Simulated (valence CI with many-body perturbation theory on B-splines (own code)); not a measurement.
## Which ion has this spectrum?

A relativistic CI+MBPT calculation for an atom or ion with 39 electrons gives these levels (eV):

| J | Parity | E | g |
| --- | --- | --- | --- |
| 3/2 | even | 0.00 | 0.77 |
| 5/2 | even | 200.99 | 1.06 |
| 3/2 | even | 204.91 | 1.14 |
| 9/2 | even | 208.42 | 1.01 |
| 7/2 | even | 209.20 | 1.02 |
| 1/2 | even | 209.22 | 1.75 |
| 5/2 | even | 227.97 | 1.18 |
| 7/2 | even | 408.32 | 1.14 |
| 9/2 | even | 412.52 | 1.12 |
| 3/2 | even | 415.80 | 1.08 |
| 5/2 | even | 418.06 | 1.34 |
| 1/2 | even | 418.18 | 1.56 |
| 11/2 | even | 419.34 | 1.08 |
| 7/2 | even | 425.68 | 1.06 |

The energies are calculated, and their last digits are not significant.

(1) Which is it?
A. Mc76+
B. Og79+
C. Ts78+
D. Lv77+

## Answers

(1) B. Og79+, ground level (4d3/2^3) J=3/2.

The calculation behind this took 26 s of wall time on one thread of Intel Xeon at 2.3 GHz. The host was shared with other jobs.
